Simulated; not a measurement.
Reactions of CH₅AlBCl (`[AlH2][BH]CCl`).

Gas-phase electronic energies from the program, PBE0-D4/def2-TZVP geometries. CCSD(T)/CBS is the MP2 limit (def2-TZVPP, def2-QZVPP) plus CCSD(T) − MP2 in def2-TZVPP, frozen cores. This one scheme is used for every species. Double bonds are as drawn, so ΔE can hold a change between cis and trans. Functionals use def2-TZVPP. For Br outer-core shells are correlated without core-valence functions, which leaves a few kJ/mol of doubt a bond. Scalar relativity is left out up to krypton. One conformer a species, not always the lowest. Close contacts that the SMILES don't draw, and that count in the energies: Cl···B 2.18 Å in `[AlH2][BH]CCl`; Al···Cl 2.46 Å in `Cl[CH2][AlH][Cl]`.

```json
{"reaction": "`[AlH2][BH]CCl` + `O/C=N/[SiH3]` → `[AlH2][O]/C=N\\[SiH3]` + `BCCl`", "CCSD/CBS(def2) (kJ/mol)": "-148", "r2SCAN-D4 (kJ/mol)": "-136", "ωB97X-V (kJ/mol)": "-143", "PBE0-D4 (kJ/mol)": "-123"}
{"reaction": "`[AlH2][BH]CCl` + `[CH2]1[NH][AlH]1` → `[AlH2][N]1[CH2][AlH]1` + `BCCl`", "CCSD/CBS(def2) (kJ/mol)": "-136", "r2SCAN-D4 (kJ/mol)": "-127", "ωB97X-V (kJ/mol)": "-132", "PBE0-D4 (kJ/mol)": "-117"}
{"reaction": "`[AlH2][BH]CCl` + `O[SiH3]` → `[AlH2][BH]O[SiH3]` + `CCl`", "CCSD/CBS(def2) (kJ/mol)": "-124", "r2SCAN-D4 (kJ/mol)": "-114", "ωB97X-V (kJ/mol)": "-123", "PBE0-D4 (kJ/mol)": "-112"}
{"reaction": "`[AlH2][BH]CCl` + `[CH3][Zn][CH2]O` → `[CH3][Zn][CH2][AlH2]` + `OBCCl`", "CCSD/CBS(def2) (kJ/mol)": "-339", "r2SCAN-D4 (kJ/mol)": "-335", "ωB97X-V (kJ/mol)": "-330", "PBE0-D4 (kJ/mol)": "-325"}
{"reaction": "`[AlH2][BH]CCl` + `C#C[SiH3]` → `C#C[SiH2][AlH2]` + `BCCl`", "CCSD/CBS(def2) (kJ/mol)": "-28", "r2SCAN-D4 (kJ/mol)": "-23", "ωB97X-V (kJ/mol)": "-28", "PBE0-D4 (kJ/mol)": "-26"}
{"reaction": "`[AlH2][BH]CCl` + `[AlH2][Cl]` → `Cl[CH2][AlH][Cl]` + `[BH2][AlH2]`", "CCSD/CBS(def2) (kJ/mol)": "-1", "r2SCAN-D4 (kJ/mol)": "2", "ωB97X-V (kJ/mol)": "1", "PBE0-D4 (kJ/mol)": "8"}
{"reaction": "`[AlH2][BH]CCl` + `O[SiH](O)Br` → `O[SiH](Br)[O][AlH2]` + `BCCl`", "CCSD/CBS(def2) (kJ/mol)": "-198", "r2SCAN-D4 (kJ/mol)": "-183", "ωB97X-V (kJ/mol)": "-191", "PBE0-D4 (kJ/mol)": "-171"}
{"reaction": "`[AlH2][BH]CCl` + `[SiH3]N[SiH3]` → `[AlH2][N]([SiH3])[SiH3]` + `BCCl`", "CCSD/CBS(def2) (kJ/mol)": "-135", "r2SCAN-D4 (kJ/mol)": "-127", "ωB97X-V (kJ/mol)": "-131", "PBE0-D4 (kJ/mol)": "-118"}
{"reaction": "`[AlH2][BH]CCl` + `C#C` → `C#CCCl` + `[BH2][AlH2]`", "CCSD/CBS(def2) (kJ/mol)": "37", "r2SCAN-D4 (kJ/mol)": "43", "ωB97X-V (kJ/mol)": "36", "PBE0-D4 (kJ/mol)": "42"}
```

Q: Give the CCSD(T)/CBS values in the same order. (Estimate.)

A: the program gave: -142, -131, -119, -337, -23, 2, -190, -131, 43 kJ/mol.

Largest T1 diagnostic: 0.015, for `[CH2]1[NH][AlH]1`.

Wall times of runs on species here (4 to 12 atoms): PBE0-D4/def2-TZVPP single point (23 runs), 0.4 to 6.5 s each on 2 to 4 threads; r2SCAN-D4/def2-TZVPP single point (23 runs), 0.65 to 11 s each on 2 to 4 threads; CCSD(T)/def2-QZVPP single point (5 runs), 4.3 s to 3.7 min each on 2 to 4 threads, plus one NVIDIA H100 GPU for one of the runs; MP2/def2-QZVPP single point (16 runs), 4.3 to 40 s each on 2 to 4 threads; CCSD(T)/def2-TZVPP single point (21 runs), 0.85 s to 3.8 min each on 2 to 4 threads, plus one NVIDIA H100 GPU for one of the runs; PBE0-D4/def2-TZVP vibrational analysis (20 runs), 2.9 s to 4.1 min each on 2 to 4 threads, plus one NVIDIA H100 GPU for one of the runs. They ran on various AMD EPYC, Arm Neoverse and Intel Xeon processors (where recorded). Some hosts and some GPUs were shared, so the times are rough. The program was a development build.
